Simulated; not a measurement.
Family: H-ended zinc-blende SiC [110] rods of face-fused cages. All species are isolated molecules in the gas phase. Each species was relaxed from one start; no search for lower structures was made at this level.

These are PBE-D3(BJ)/def2-SVP values and carry that method's errors. All candidates: neutral, multiplicity 1.

The LUMO comes out as -1.16 eV and the dipole moment is 4.58 D. The HOMO is -5.89 eV.

Say which member has these values.
(A) C15Si15H36 rod of 6 cages
(B) C7Si7H20 rod of 2 cages
(C) C19Si19H44 rod of 8 cages
(D) C23Si23H52 rod of 10 cages

A, C15Si15H36 rod of 6 cages. The others give C7Si7H20 rod of 2 cages: -0.66 eV, 1.74 D, -6.37 eV; C19Si19H44 rod of 8 cages: -1.28 eV, 6.08 D, -5.77 eV; C23Si23H52 rod of 10 cages: -1.35 eV, 7.59 D, -5.69 eV
